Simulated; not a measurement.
Isolated molecules relaxed with PBE0-D4/def2-TZVP; ΔE leaves out vibrations. CCSD(T)/CBS is the MP2 limit (def2-TZVPP, def2-QZVPP) plus CCSD(T) − MP2 in def2-TZVPP, frozen cores. This one scheme is used for every species. Elements past krypton have def2 core potentials. For In outer-core shells are correlated without core-valence functions, which leaves a few kJ/mol of doubt a bond. One conformer a species, not always the lowest. Close contacts that the SMILES don't draw, and that count in the energies: In···F 2.49 Å in `CC(F)[SiH2][CH2][InH2]`.

`CC(F)[SiH2][CH2][InH2]` + `C=O` → `O=C[SiH2][CH2][InH2]` + `CCF`  (formal exchange of groups at the Si–C bond)

`CC(F)[SiH2][CH2][InH2]`:

```xyz
16

C    -0.114    1.781   -0.933
C     0.308    0.368   -1.228
F    -0.886   -0.434   -1.318
Si    1.395   -0.461    0.112
C     0.319   -0.772    1.578
In   -1.674   -1.331    0.871
H    -0.815    2.150   -1.686
H     0.766    2.429   -0.939
H    -0.588    1.863    0.048
H     0.755    0.295   -2.223
H     1.903   -1.736   -0.462
H     2.553    0.458    0.322
H     0.231    0.113    2.213
H     0.727   -1.590    2.176
H    -2.937   -0.179    1.108
H    -1.944   -2.954    0.362
```

`C=O`:

Cartesian coordinates in Å:
```
C 0.003 0.004 0.000
O -0.770 -0.899 0.127
H -0.252 1.042 0.292
H 1.019 -0.147 -0.418
```

`O=C[SiH2][CH2][InH2]`:

Z-matrix (Å, degrees):
```
Si
C 1 1.929
C 1 1.846 2 112.2
H 1 1.493 2 106.1 3 123.3
H 1 1.493 2 106.2 3 -123.3
O 2 1.205 1 122.5 3 -0.1
H 2 1.119 1 118.4 3 179.9
In 3 2.162 1 113.8 2 179.8
H 3 1.094 1 108.7 2 -59.0
H 3 1.094 1 108.7 2 58.8
H 8 1.724 3 118.7 1 -89.4
H 8 1.724 3 118.8 1 90.5
```

`CCF`:

Z-matrix (Å, degrees):
```
C
C 1 1.504
H 1 1.092 2 110.8
H 1 1.093 2 109.9 3 119.7
H 1 1.091 2 110.8 3 -120.6
F 2 1.386 1 110.1 3 60.3
H 2 1.094 1 111.6 3 179.4
H 2 1.094 1 111.6 3 -58.8
```

```
                 species  SCS-MP2/def2-QZVPP energy (Eh)
`CC(F)[SiH2][CH2][InH2]`                      -698.51821
                   `C=O`                      -114.34429
  `O=C[SiH2][CH2][InH2]`                      -634.03227
                   `CCF`                      -178.82082
```

Problem. Work out ΔE.

Solution. ΔE = (-634.03227) + (-178.82082) − (-698.51821) − (-114.34429) = 0.00941 Eh = +24.7 kJ/mol. CCSD(T)/CBS gives +28.9 kJ/mol.

Largest T1 diagnostic among the species: 0.015.

In def2-TZVPP, CCSD(T) changes the Hartree–Fock value by +18.7 kJ/mol (the triples alone add +2.7 kJ/mol) and MP2 changes it by +20.5 kJ/mol. The D4 term adds +13.9 kJ/mol with B3LYP and +7.8 kJ/mol with PBE0; it sums over pairs of atoms, weighted by their polarisabilities, and B3LYP, whose exchange is more repulsive, gets the larger term.

B3LYP here is the variant with VWN-RPA as its local correlation; programs differ in this.

Wall-clock times of runs on species here (4 to 16 atoms): PBE0-D4/def2-TZVPP single point (4 runs), 0.35 to 2.9 s each on 2 threads, plus one NVIDIA H100 GPU for 2 of the runs; MP2/def2-QZVPP single point (3 runs), 4.7 to 10 s each on 2 threads, plus one NVIDIA H100 GPU for 2 of the runs; CCSD(T)/def2-QZVPP single point, 7 s on 2 threads; CCSD(T)/def2-TZVPP single point (4 runs), 1 to 14 s each on 2 threads, plus one NVIDIA H100 GPU for 2 of the runs; PBE0-D4/def2-TZVP relaxation (4 runs), 4.1 to 69 s each on 2 threads, plus one NVIDIA H100 GPU for 2 of the runs; PBE0-D4/def2-TZVP vibrational analysis (3 runs), 4 s to 1.9 min each on 2 threads, plus one NVIDIA H100 GPU for one of the runs. The processor was AMD EPYC 7R13 (where recorded). Some hosts and some GPUs were shared, and the program was a development build.
